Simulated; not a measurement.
Results at the PBE0-D4/def2-TZVP geometry: size of the dipole moment (PBE/def2-TZVPP) 1.24 D; LUMO energy (PBE/def2-TZVPP) -0.12 eV; LUMO energy (PBE0/def2-TZVPP) 0.72 eV.

Each molecule was computed in one conformer, which needn't be the lowest.

(1) Which molecule gave them?
A. `OC[NH][GeH3]`
B. `[BH2][Al]1[SiH2][S]1`
C. `CO[CH]1[CH2][AlH]1`
D. `N[CH2][GeH2][OH]`

Answers

(1) A. The others give `[BH2][Al]1[SiH2][S]1`: 1.69, -3.87, -3.00; `CO[CH]1[CH2][AlH]1`: 1.30, -2.19, -1.42; `N[CH2][GeH2][OH]`: 0.72, -0.53, 0.34.

Wall times of runs on species here: PBE0-D4/def2-TZVP vibrational analysis (2 runs), 2 to 2.6 min each. They ran on 2 to 4 threads of Arm Neoverse V1 or Arm Neoverse V2. Shared hosts; development build.
